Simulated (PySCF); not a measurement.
The same groups moved round the core (benzothiophene boryl+boryl). Isolated molecules, 0 K electronic values unless said otherwise. One relaxed conformer stands for each flexible species; it need not be the lowest. Strings in code marks are SMILES.

The brightest of the four lowest singlets (TDA) from two functionals at the same geometries (PBE0-D4/def2-SVP), both in PySCF: PBE-D3(BJ)/def2-TZVP and PBE0-D4/def2-TZVP. The brightest of the four can be a different excitation in each functional, and a brighter one may lie above them, so the differences are not shifts of one state. Excitations are Tamm–Dancoff values on a coarser integration grid. The basis has no diffuse functions, so Rydberg states are missing or too high.

```
species                PBE-D3(BJ)/def2-TZVP (eV)  PBE0-D4/def2-TZVP (eV)
---------------------  -------------------------  ----------------------
`c1cc(B)c2cc(B)sc2c1`                       3.83                    4.44
`Bc1cc2cccc(B)c2s1`                         4.23                    4.31
`Bc1ccc(B)c2sccc12`                         3.04                    3.08
`Bc1csc2c(B)cccc12`                         3.62                    4.39
```

Over these rows, drawn at random from the members with no instability flagged (it was tested for open shells, ions and some series alone), PBE minus PBE0-D4: mean -0.37 eV, from -0.76 eV to -0.04 eV.
